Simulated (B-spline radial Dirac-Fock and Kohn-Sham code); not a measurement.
**Core and valence levels of U**

System: the U atom, 1s2 2s2 2p6 3s2 3p6 3d10 4s2 4p6 4d10 4f14 5s2 5p6 5d10 5f3 6s2 6p6 7s2 7p1 (not the ground configuration); nuclear rms radius 5.8571 fm (A = 238).

The run's input, task.json:

```json
{"items": [{
  "Z": 92,
  "q": 0,
  "cfg": [[1, 0, 2], [2, 0, 2], [2, 1, 6], [3, 0, 2], [3, 1, 6], [3, 2, 10], [4, 0, 2], [4, 1, 6], [4, 2, 10], [4, 3, 14], [5, 0, 2], [5, 1, 6], [5, 2, 10], [5, 3, 3], [6, 0, 2], [6, 1, 6], [7, 0, 2], [7, 1, 1]],
  "A": 238,
  "rrms": 5.8571,
  "do": ["binding"]
}]}
```

Run with: `python xray_run.py task.json out`

Level of theory: relaxed Dirac-Fock hole states (ΔSCF) with Breit and QED corrections and a finite nucleus; a radial finite-basis atomic code. Correlation and solid-state effects are left out. Energies are counted from the vacuum level.

All terms are in eV, carry their sign (relaxation lowers the binding energy) and add up to the binding energy; ⟨r⟩ is the mean radius of the orbital in the initial state.

```csv
subshell,−ε (Koopmans),relaxation,Breit,QED,binding energy,⟨r⟩ (bohr)
K,116442.5,-105.98,-479.79,-256.09,115600.7,0.014
L1,21938.6,-64.03,-59.43,-42.33,21772.8,0.057
L2,21128.8,-69.86,-98.38,-3.27,20957.3,0.046
L3,17297.3,-63.79,-52.55,-5.48,17175.5,0.056
M1,5624.5,-36.88,-11.68,-9.94,5566.0,0.147
M2,5257.0,-38.48,-19.79,-1.05,5197.7,0.138
M3,4365.1,-35.13,-9.81,-1.45,4318.7,0.157
M4,3785.4,-38.85,-8.61,0.71,3738.7,0.135
M5,3605.8,-37.75,-5.64,0.27,3562.7,0.141
N1,1480.7,-17.82,-2.62,-2.62,1457.6,0.320
N2,1313.9,-17.99,-4.58,-0.20,1291.2,0.318
N3,1078.5,-16.22,-1.91,-0.32,1060.0,0.353
N4,811.6,-16.50,-1.37,0.22,793.9,0.351
N5,768.0,-15.98,-0.66,0.12,751.4,0.361
N6,416.2,-16.77,0.06,0.20,399.7,0.351
N7,405.0,-16.49,0.37,0.16,389.1,0.357
O1,345.3,-7.91,-0.53,-0.62,336.2,0.672
O2,278.1,-7.63,-0.93,-0.01,269.5,0.700
O3,222.7,-6.77,-0.30,-0.04,215.6,0.775
O4,120.9,-6.00,-0.12,0.07,114.9,0.870
O5,112.5,-5.75,0.01,0.05,106.8,0.898
"O6,7",11.58,-3.15,0.11,0.04,8.59,1.437
P1,60.80,-2.53,-0.09,-0.12,58.06,1.492
P2,38.97,-2.34,-0.14,0.01,36.50,1.653
P3,29.11,-1.91,-0.03,0.01,27.18,1.879
Q1,7.04,-0.34,-0.01,-0.01,6.69,4.086
"Q2,3",3.68,-0.11,0.00,0.00,3.57,5.945
```

For the deepest level, K (1s), the Breit terms make up -0.415 % of the binding energy, QED -0.222 % and orbital relaxation -0.092 %.

Values without a named source are computed, but for edge energies of neutral atoms, which are taken from tables.
